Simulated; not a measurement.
Results at the PBE0-D4/def2-TZVP geometry: HOMO energy (ωB97M-V/def2-TZVPP) -9.65 eV; LUMO energy (ωB97M-V/def2-TZVPP) 1.67 eV; HOMO energy (B3LYP/def2-TZVPP) -7.27 eV.

Each molecule was computed in one conformer, which needn't be the lowest.

(1) Which molecule gave them?
A. `C=[C]1[SiH2][GeH2]1`
B. `CO[SiH]([SiH3])S`
C. `COCCCl`
D. `PN1C[SiH2]1`

Answers

(1) B. The others give `PN1C[SiH2]1`: -9.12, 1.30, -6.75; `C=[C]1[SiH2][GeH2]1`: -8.82, 0.78, -6.62; `COCCCl`: -10.07, 2.49, -7.47.

B3LYP here is the variant with VWN-RPA as its local correlation; programs differ in this.

Wall times of runs on species here: PBE0-D4/def2-TZVP vibrational analysis (2 runs), 3.1 to 10 min each. They ran on 2 to 4 threads of Arm Neoverse V1 (where recorded). Some shared hosts; development build.
